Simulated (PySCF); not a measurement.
SnAt at ωB97X

Computed with ωB97X; basis Sn def2-SVP with ECP28, At def2-SVP with ECP60; scalar-relativistic core potentials; PySCF 2.14.

| Property | Result |
| --- | --- |
| state | ²Π (doublet), unpaired electrons π ↑ |
| bond length | 2.813 Å |
| harmonic wavenumber | 174 cm⁻¹ |
| force constant | 1.36 mdyn/Å |
| rotational constant Be | 0.02792 cm⁻¹ |
| anharmonicity ωexe | 0.280 cm⁻¹ |
| vibration–rotation constant αe | 6.37e-05 cm⁻¹ |
| well depth De to Sn + At | 2.82 eV |
| dissociation energy D0 | 2.81 eV |
| bond order (Mayer) | 1.17 |
| dipole moment (positive dipole means Sn(−)At(+)) | -2.15 D |

These are scalar-relativistic numbers at best; spin–orbit coupling would shift them, the dissociation energy most. The state was picked by a PBE0 search and need not be the measured ground state.
